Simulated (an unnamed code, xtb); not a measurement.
**Ligand exchange: CBr2Cl2 + KF → CBrCl2F + KBr**

Species: CBr2Cl2 (dibromodichloromethane) `ClC(Cl)(Br)Br`, singlet; KF, singlet; CBrCl2F (bromodichlorofluoromethane) `FC(Cl)(Cl)Br`, singlet; KBr, singlet. The partners trade Br for F: C–Br and K–F bonds give way to C–F and K–Br.

Shapes, held fixed at every level: PBE0-D4/def2-TZVP. Programs: unnamed code, xtb 6.7.1. The zero-point and thermal change to 298 K, harmonic and unscaled (PBE0-D4/def2-TZVP), is +3.6 kJ/mol.

```json
{"level": "GFN0-xTB", "kind": "semi-empirical", "ΔH(298 K) (kJ/mol)": "+28.6", "less CCSD(T)/def2-TZVPP": "+144.7"}
{"level": "HF/def2-TZVPP", "kind": "Hartree–Fock", "ΔH(298 K) (kJ/mol)": "-173.2", "less CCSD(T)/def2-TZVPP": "-57.1"}
{"level": "SPW92/def2-TZVPP", "kind": "LDA", "ΔH(298 K) (kJ/mol)": "-110.0", "less CCSD(T)/def2-TZVPP": "+6.1"}
{"level": "BHLYP-D4/def2-TZVPP", "kind": "global hybrid", "ΔH(298 K) (kJ/mol)": "-127.9", "less CCSD(T)/def2-TZVPP": "-11.8"}
{"level": "PBE0-D4/def2-TZVPP", "kind": "global hybrid", "ΔH(298 K) (kJ/mol)": "-117.8", "less CCSD(T)/def2-TZVPP": "-1.7"}
{"level": "wB97M-V/def2-TZVPP", "kind": "range-separated hybrid", "ΔH(298 K) (kJ/mol)": "-120.5", "less CCSD(T)/def2-TZVPP": "-4.4"}
{"level": "MP2/def2-SVP", "kind": "perturbation theory", "ΔH(298 K) (kJ/mol)": "-139.0", "less CCSD(T)/def2-TZVPP": "-22.9"}
{"level": "CCSD/def2-SVP", "kind": "coupled cluster or CI", "ΔH(298 K) (kJ/mol)": "-151.3", "less CCSD(T)/def2-TZVPP": "-35.2"}
{"level": "CCSD(T)/def2-TZVPP", "kind": "coupled cluster or CI", "ΔH(298 K) (kJ/mol)": "-116.1", "less CCSD(T)/def2-TZVPP": "0.0"}
```

The highest level, CCSD(T)/def2-TZVPP, gives ΔH(298 K) = -116.1 kJ/mol; the levels span -173.2 to +28.6. They disagree on the sign: 1 of 9 are positive. GFN0-xTB strays far from the other rows. The column of differences is taken from that level and isn't an error. No measured value is set beside it here. Relativity is left out for Br. Outer-core shells of Br, K are correlated, in sets that cover them unevenly.

Timing: PBE0-D4/def2-TZVP vibrational analysis in the unnamed code (4 runs, 2 to 5 atoms), 3.5 to 65 s each on 2 to 4 threads. The times give a sense of scale. Some hosts were shared, and the unnamed code was a development build.
